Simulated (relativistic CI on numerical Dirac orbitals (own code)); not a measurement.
Inner-shell lines of Ta XLVIII

These numbers are calculated, not measured: Dirac-Coulomb-Breit CI, separate exchange-only KLI orbitals for each configuration, model QED (radiative potential, 1s self-energy scaled to tabulated hydrogen-like ionisation energies), valence Slater integrals scaled by 0.9 (own radial code, finite nucleus).

CI space (outside the closed core 1s2 2s2 3s2 3p6): 2p6 3d8, 2p5 3d9, 2p5 3d8 4s, 2p5 3d8 4d. Levels of other configurations are missing.

The table holds the strongest lines. The upper levels have an inner-shell vacancy. Auger decay, open to those above the ionisation limit, is not computed, and radiative decays to configurations outside the model are missing too. Absolute energies can be off by a few tenths of a per cent, and at this charge the scaling can make term splittings too narrow, so close lines can change order. LS names give the leading component, which can be well under half, for lower levels too. Brackets number the levels in order of energy.

| E (eV) | Upper | Lower | A (s⁻¹) | gA (s⁻¹) |
| --- | --- | --- | --- | --- |
| 8279.0 | 2p5 3d9 1D°_2 [11] | 2p6 3d8 1D_2 [2] | 1.13e+15 | 5.64e+15 |
| 8280.2 | 2p5 3d9 3F°_4 [10] | 2p6 3d8 3F_4 [1] | 5.15e+14 | 4.63e+15 |
| 8281.5 | 2p5 3d9 1P°_1 [13] | 2p6 3d8 3P_0 [3] | 6.28e+14 | 1.88e+15 |
| 8287.3 | 2p5 3d9 3F°_3 [15] | 2p6 3d8 1G_4 [6] | 1.28e+15 | 8.93e+15 |
| 8293.0 | 2p5 3d9 3P°_1 [16] | 2p6 3d8 3P_2 [5] | 1.09e+15 | 3.27e+15 |
| 8293.6 | 2p5 3d9 3D°_2 [14] | 2p6 3d8 3F_3 [4] | 1.11e+15 | 5.54e+15 |
| 8297.3 | 2p5 3d9 3D°_3 [12] | 2p6 3d8 3F_4 [1] | 1.77e+15 | 1.24e+16 |
| 8299.9 | 2p5 3d9 1P°_1 [13] | 2p6 3d8 1D_2 [2] | 9.08e+14 | 2.72e+15 |
| 9482.9 | 2p5 3d9 3P°_2 [18] | 2p6 3d8 3P_1 [7] | 5.32e+14 | 2.66e+15 |
| 9485.3 | 2p5 3d9 3F°_3 [19] | 2p6 3d8 1G_4 [6] | 1.16e+15 | 8.12e+15 |
| 9485.7 | 2p5 3d9 3F°_2 [20] | 2p6 3d8 3F_2 [8] | 8.78e+14 | 4.39e+15 |
| 9487.7 | 2p5 3d9 3P°_2 [18] | 2p6 3d8 3P_2 [5] | 6.81e+14 | 3.40e+15 |
| 9496.5 | 2p5 3d9 3P°_2 [18] | 2p6 3d8 3F_3 [4] | 5.52e+14 | 2.76e+15 |
| 9498.6 | 2p5 3d9 3F°_3 [19] | 2p6 3d8 3F_3 [4] | 4.82e+14 | 3.38e+15 |
| 9502.5 | 2p5 3d9 3D°_1 [21] | 2p6 3d8 3F_2 [8] | 1.47e+15 | 4.40e+15 |
| 10269.3 | 2p5 3d8 4d 3F°_4 [128] | 2p6 3d8 3F_4 [1] | 2.46e+14 | 2.21e+15 |
| 10274.5 | 2p5 3d8 4d 3D°_3 [135] | 2p6 3d8 3F_4 [1] | 2.90e+14 | 2.03e+15 |
| 10279.7 | 2p5 3d8 4d 1F°_3 [268] | 2p6 3d8 1G_4 [6] | 3.14e+14 | 2.20e+15 |
| 10283.2 | 2p5 3d8 4d 1H°_5 [273] | 2p6 3d8 1G_4 [6] | 2.45e+14 | 2.69e+15 |
| 10284.8 | 2p5 3d8 4d 1G°_4 [274] | 2p6 3d8 1G_4 [6] | 3.73e+14 | 3.35e+15 |
| 10285.3 | 2p5 3d8 4d 3D°_3 [152] | 2p6 3d8 1D_2 [2] | 3.58e+14 | 2.51e+15 |
| 10286.1 | 2p5 3d8 4d 3D°_3 [271] | 2p6 3d8 3P_2 [5] | 2.99e+14 | 2.09e+15 |
| 10287.6 | 2p5 3d8 4d 3D°_1 [321] | 2p6 3d8 3F_2 [8] | 6.31e+14 | 1.89e+15 |
| 10287.7 | 2p5 3d8 4d 3F°_2 [322] | 2p6 3d8 3F_2 [8] | 5.57e+14 | 2.78e+15 |
| 10288.2 | 2p5 3d8 4d 3G°_3 [323] | 2p6 3d8 3F_2 [8] | 5.62e+14 | 3.94e+15 |
| 10289.0 | 2p5 3d8 4d 3G°_5 [147] | 2p6 3d8 3F_4 [1] | 2.65e+14 | 2.91e+15 |
| 10289.7 | 2p5 3d8 4d 3F°_3 [262] | 2p6 3d8 3F_3 [4] | 2.67e+14 | 1.87e+15 |
| 10292.0 | 2p5 3d8 4d 3H°_5 [283] | 2p6 3d8 1G_4 [6] | 2.32e+14 | 2.55e+15 |
| 11514.5 | 2p5 3d8 4d 3G°_4 [411] | 2p6 3d8 3F_3 [4] | 2.36e+14 | 2.12e+15 |
| 11518.9 | 2p5 3d8 4d 3D°_3 [369] | 2p6 3d8 3F_4 [1] | 3.32e+14 | 2.32e+15 |
| 11520.5 | 2p5 3d8 4d 3G°_5 [370] | 2p6 3d8 3F_4 [1] | 2.92e+14 | 3.21e+15 |
| 11520.6 | 2p5 3d8 4d 3G°_3 [378] | 2p6 3d8 1D_2 [2] | 3.58e+14 | 2.50e+15 |
| 11520.7 | 2p5 3d8 4d 3F°_4 [371] | 2p6 3d8 3F_4 [1] | 3.39e+14 | 3.05e+15 |
| 11523.9 | 2p5 3d8 4d 3I°_5 [440] | 2p6 3d8 1G_4 [6] | 2.71e+14 | 2.98e+15 |
| 11529.3 | 2p5 3d8 4d 3G°_3 [487] | 2p6 3d8 3F_2 [8] | 2.68e+14 | 1.87e+15 |

The calculation behind this took 1.7 s of wall time on one thread (processor not recorded).
